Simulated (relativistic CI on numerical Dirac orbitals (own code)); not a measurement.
Level scheme of Th XII

These numbers are calculated, not measured: Dirac-Coulomb-Breit CI, separate exchange-only KLI orbitals for each configuration, QED by a radiative potential, unscaled Slater integrals (own radial code, finite nucleus).

Configuration list (outside the closed core [Kr] 4d10 4f14 5s2): 5p6 5d10 6s, 5p6 5d10 6p, 5p6 5d10 6d, 5p6 5d10 5f, 5p6 5d9 6s2, 5p6 5d9 6s 5f, 5p6 5d10 6f, 5p6 5d10 6g, 5p6 5d10 7s, 5p6 5d9 6s 6p, 5p6 5d10 7p, 5p6 5d9 6s 5g, 5p6 5d10 5g, 5p6 5d10 7d, 5p6 5d10 8s, 5p6 5d9 6s 6d, 5p5 5d10 6s 5f, 5p6 5d10 8p, 5p6 5d10 9s, 5p6 5d9 6s 7s. Double excitations out of closed p, d and f shells are left out; levels of such configurations are missing from the list, as are those of other unlisted configurations, and high levels can miss mixing partners.

The lowest level is 5p6 5d10 6s 2S_1/2, with 100 % of that term; Hund's rules for 5p6 5d10 6s give 2S with J = 1/2, in agreement.

```
No.  Configuration  Term     J   E (eV)    %  Landé g           jj configuration (%)
  1    5p6 5d10 6s    2S   1/2   0.0000  100    2.002                       6s (100)
  2    5p6 5d10 6p   2P°   1/2  19.7087   99    0.665                     6p1/2 (99)
  3    5p6 5d10 6p   2P°   3/2  31.5525   99    1.334                     6p3/2 (99)
  4    5p6 5d10 5f   2F°   5/2  36.6048  100    0.856                    5f5/2 (100)
  5    5p6 5d10 5f   2F°   7/2  37.3291  100    1.142                    5f7/2 (100)
  6    5p6 5d9 6s2    2D   5/2  59.4326   97    1.199                   5d5/2^5 (97)
  7    5p6 5d10 6d    2D   3/2  61.1730   99    0.799                     6d3/2 (99)
  8    5p6 5d10 6d    2D   5/2  63.2393   97    1.200                     6d5/2 (97)
  9    5p6 5d9 6s2    2D   3/2  66.6507   99    0.798           5d3/2^3 5d5/2^6 (99)
 10  5p6 5d9 6s 6p   4P°   5/2  75.8449   45    1.375          5d5/2^5 6s 6p1/2 (98)
 11    5p6 5d10 7s    2S   1/2  77.5311  100    2.002                       7s (100)
 12  5p6 5d9 6s 6p   4F°   7/2  77.8387   47    1.255          5d5/2^5 6s 6p1/2 (95)
 13  5p6 5d9 6s 6p   2F°   5/2  77.9053   45    1.092          5d5/2^5 6s 6p1/2 (93)
 14  5p6 5d9 6s 6p   2P°   3/2  78.4633   26    1.176          5d5/2^5 6s 6p1/2 (94)
 15  5p6 5d9 6s 6p   4F°   3/2  83.1071   73    0.562  5d3/2^3 5d5/2^6 6s 6p1/2 (97)
 16  5p6 5d9 6s 6p   2F°   5/2  85.1722   39    1.016  5d3/2^3 5d5/2^6 6s 6p1/2 (92)
 17  5p6 5d9 6s 6p   2P°   3/2  85.2966   30    1.231  5d3/2^3 5d5/2^6 6s 6p1/2 (89)
 18  5p6 5d9 6s 6p   4D°   1/2  85.6202   60    0.547  5d3/2^3 5d5/2^6 6s 6p1/2 (88)
 19    5p6 5d10 7p   2P°   1/2  86.3935   94    0.661                     7p1/2 (94)
 20  5p6 5d9 6s 6p   4F°   9/2  87.8204   99    1.333          5d5/2^5 6s 6p3/2 (99)
 21  5p6 5d9 6s 6p   2P°   3/2  89.3241   35    1.267          5d5/2^5 6s 6p3/2 (90)
 22  5p6 5d9 6s 6p   2D°   5/2  89.3323   45    1.315          5d5/2^5 6s 6p3/2 (96)
 23  5p6 5d9 6s 6p   4D°   7/2  89.4320   64    1.337          5d5/2^5 6s 6p3/2 (99)
 24  5p6 5d9 6s 6p   2P°   1/2  89.5057   69    1.262          5d5/2^5 6s 6p3/2 (77)
 25  5p6 5d9 6s 5f   4P°   1/2  90.0745   78    2.234          5d5/2^5 6s 5f5/2 (80)
 26  5p6 5d9 6s 5f   4P°   3/2  90.8832   78    1.617          5d5/2^5 6s 5f5/2 (72)
 27    5p6 5d10 7p   2P°   3/2  91.3235   90    1.346                     7p3/2 (90)
 28  5p6 5d9 6s 5f   4P°   5/2  92.3084   64    1.498          5d5/2^5 6s 5f7/2 (53)
 29  5p6 5d9 6s 5f   2P°   1/2  92.6334   78    0.587          5d5/2^5 6s 5f5/2 (91)
 30  5p6 5d9 6s 5f   4H°  13/2  92.8075  100    1.230         5d5/2^5 6s 5f7/2 (100)
 31  5p6 5d9 6s 5f   4H°  11/2  93.0105   76    1.128          5d5/2^5 6s 5f5/2 (72)
 32  5p6 5d9 6s 5f   4H°   9/2  93.4888   52    0.957          5d5/2^5 6s 5f5/2 (97)
 33  5p6 5d9 6s 6p   2P°   3/2  93.5273   54    1.239          5d5/2^5 6s 6p3/2 (68)
 34  5p6 5d9 6s 6p   2F°   7/2  93.6046   71    1.174          5d5/2^5 6s 6p3/2 (78)
 35  5p6 5d9 6s 5f   4F°   7/2  94.0826   45    1.266          5d5/2^5 6s 5f5/2 (65)
 36  5p6 5d9 6s 5f   4F°   3/2  94.1266   23    0.981          5d5/2^5 6s 5f5/2 (79)
 37  5p6 5d9 6s 5f   4F°   5/2  94.1920   46    1.145          5d5/2^5 6s 5f5/2 (63)
 38  5p6 5d9 6s 5f   2D°   3/2  94.5793   43    0.903          5d5/2^5 6s 5f7/2 (76)
 39  5p6 5d9 6s 5f   4F°   9/2  94.6612   65    1.259          5d5/2^5 6s 5f7/2 (55)
 40  5p6 5d9 6s 6p   4P°   1/2  94.7415   68    1.915  5d3/2^3 5d5/2^6 6s 6p3/2 (96)
 41  5p6 5d9 6s 6p   2D°   5/2  94.8539   68    1.150          5d5/2^5 6s 6p3/2 (84)
 42  5p6 5d9 6s 5f   2H°  11/2  95.0376   97    1.092          5d5/2^5 6s 5f7/2 (73)
 43  5p6 5d9 6s 5f   2G°   7/2  95.1167   36    0.885          5d5/2^5 6s 5f5/2 (80)
 44    5p6 5d10 6f   2F°   5/2  95.5213   92    0.868                     6f5/2 (92)
 45  5p6 5d9 6s 5f   2G°   9/2  95.5344   41    1.116          5d5/2^5 6s 5f7/2 (58)
```

Energies count from the lowest computed level; ° marks odd parity. Filled j subshells are mostly left out of the jj labels.

The mean weight of the leading LS term, summed over parents, in these 45 levels is 69 %, and that of the leading jj configuration (from the same eigenvectors) 87 %, so jj coupling describes them better and the LS labels are nominal.

At this charge transitions that keep the count of f electrons are usually good to a few per cent. Levels and lines within the n = 5 or 6 shells can be off by up to 10 % or somewhat more, and those that change n by about 2 %, since core polarisation is missing. Levels that differ in their count of f electrons can be misplaced by several ten thousand cm⁻¹, since the correlation energy of f electrons is missing or only estimated; rates across such gaps can be off by orders of magnitude.

LS names give the leading component of a level, which can be under half, so a name can repeat, a term be missing and a line seem to break the LS rules.

Time and hardware: the calculation behind this took 1.5 s of wall time on one thread of Intel Xeon 6975P-C (Granite Rapids). The host was shared with other jobs, which can slow a run.
